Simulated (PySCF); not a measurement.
Molfile (atoms numbered from 1):
```
C6H9FOSi
     RDKit          3D

 18 17  0  0  0  0  0  0  0  0999 V2000
    1.6717    1.2815   -1.1030 C   0  0  0  0  0  0  0  0  0  0  0  0
    1.9834    0.5349   -0.0591 C   0  0  0  0  0  0  0  0  0  0  0  0
    1.8104   -0.9462   -0.0023 C   0  0  0  0  0  0  0  0  0  0  0  0
    0.2525   -1.4138    1.0038 Si  0  0  0  0  0  4  0  0  0  0  0  0
   -1.2172   -0.6864    0.0364 C   0  0  0  0  0  0  0  0  0  0  0  0
   -1.5816   -1.4251   -1.0331 F   0  0  0  0  0  0  0  0  0  0  0  0
   -1.8596    0.4612    0.2761 C   0  0  0  0  0  0  0  0  0  0  0  0
   -2.9451    0.9902   -0.5444 C   0  0  0  0  0  0  0  0  0  0  0  0
   -3.5274    2.0223   -0.3231 O   0  0  0  0  0  0  0  0  0  0  0  0
    1.2822    0.8493   -2.0106 H   0  0  0  0  0  0  0  0  0  0  0  0
    1.7985    2.3501   -1.1011 H   0  0  0  0  0  0  0  0  0  0  0  0
    2.3697    0.9928    0.8420 H   0  0  0  0  0  0  0  0  0  0  0  0
    1.7211   -1.3490   -1.0128 H   0  0  0  0  0  0  0  0  0  0  0  0
    2.6858   -1.4037    0.4596 H   0  0  0  0  0  0  0  0  0  0  0  0
    0.0725   -2.8649    1.0525 H   0  0  0  0  0  0  0  0  0  0  0  0
    0.2450   -0.7923    2.3279 H   0  0  0  0  0  0  0  0  0  0  0  0
   -1.5639    1.0461    1.1332 H   0  0  0  0  0  0  0  0  0  0  0  0
   -3.2068    0.3594   -1.4136 H   0  0  0  0  0  0  0  0  0  0  0  0
  1  2  2  0
  2  3  1  0
  3  4  1  0
  4  5  1  0
  5  6  1  0
  5  7  2  0
  7  8  1  0
  8  9  2  0
  1 10  1  0
  1 11  1  0
  2 12  1  0
  3 13  1  0
  3 14  1  0
  4 15  1  0
  4 16  1  0
  7 17  1  0
  8 18  1  0
M  END
```

Theoretical values (PySCF): GFN2-xTB structure, NMR shieldings at PBE0/pcSseg-1/GIAO. No solvent model, one computed conformer, no relativistic terms, equivalent nuclei averaged.

Scale: ¹³C (σref 186.93) and ¹H (σref 31.72) and ²⁹Si (σref 349.16) vs TMS; ¹⁹F (σref 170.95) vs CFCl3; ¹⁷O (σref 336.08) vs H2O (reference shieldings calculated alike).

```json
{"atoms": "H17", "nucleus": "¹H", "count": "1", "δ (ppm)": "5.62"}
{"atoms": "H13/H14", "nucleus": "¹H", "count": "2", "δ (ppm)": "2.02"}
{"atoms": "H18", "nucleus": "¹H", "count": "1", "δ (ppm)": "10.44"}
{"atoms": "C5", "nucleus": "¹³C", "count": "1", "δ (ppm)": "192.7"}
{"atoms": "H10", "nucleus": "¹H", "count": "1", "δ (ppm)": "?"}
{"atoms": "C7", "nucleus": "¹³C", "count": "1", "δ (ppm)": "134.3"}
{"atoms": "Si4", "nucleus": "²⁹Si", "count": "1", "δ (ppm)": "?"}
{"atoms": "F6", "nucleus": "¹⁹F", "count": "1", "δ (ppm)": "?"}
{"atoms": "O9", "nucleus": "¹⁷O", "count": "1", "δ (ppm)": "707.3"}
{"atoms": "H11", "nucleus": "¹H", "count": "1", "δ (ppm)": "5.43"}
{"atoms": "C1", "nucleus": "¹³C", "count": "1", "δ (ppm)": "124.6"}
{"atoms": "C8", "nucleus": "¹³C", "count": "1", "δ (ppm)": "189.7"}
{"atoms": "H12", "nucleus": "¹H", "count": "1", "δ (ppm)": "5.97"}
{"atoms": "C2", "nucleus": "¹³C", "count": "1", "δ (ppm)": "139.5"}
{"atoms": "H15/H16", "nucleus": "¹H", "count": "2", "δ (ppm)": "?"}
{"atoms": "C3", "nucleus": "¹³C", "count": "1", "δ (ppm)": "?"}
```

**Question.** Fill in the missing shifts.

**Answer.** 
- C3: 21.9 ppm, allylic sp3 CH2 bonded to Si
- H10: 5.36 ppm, hydrogen on a terminal =CH2 carbon; a vinylic proton, deshielded by the sp2 carbon and the C=C anisotropy
- H15/H16: 4.43 ppm, hydrogen on a silicon bonded to 2 C
- Si4: -45.3 ppm, silicon bonded to 2 C, 2 H
- F6: -96.2 ppm, vinylic fluorine

Shifts are as computed. Against solution values, carbons near 30 ppm lie about +3 ppm off and those near 130 ppm about +5 ppm. Of 1309 compounds with measured shifts, 239 miss one by over three times the rms of a fit or turn the order of signals round; such compounds aren't used in these exercises. Unscaled 19F shifts against computed CFCl3 carry errors that often reach 10 to 50 ppm. Unscaled 17O shifts of doubly bonded oxygen tend to come out too high, by tens of ppm or more. Experimental scales use liquid or dissolved standards, which lie at an offset from isolated H2O (liquid H2O: subtract about 36 ppm).

Run time: the PBE0/pcSseg-1 NMR shielding run behind this (18 atoms in its input) took 86 s of wall time on one thread of Arm Neoverse N1, with a peak memory of 0.93 GiB. The host was shared, so the time is rough.
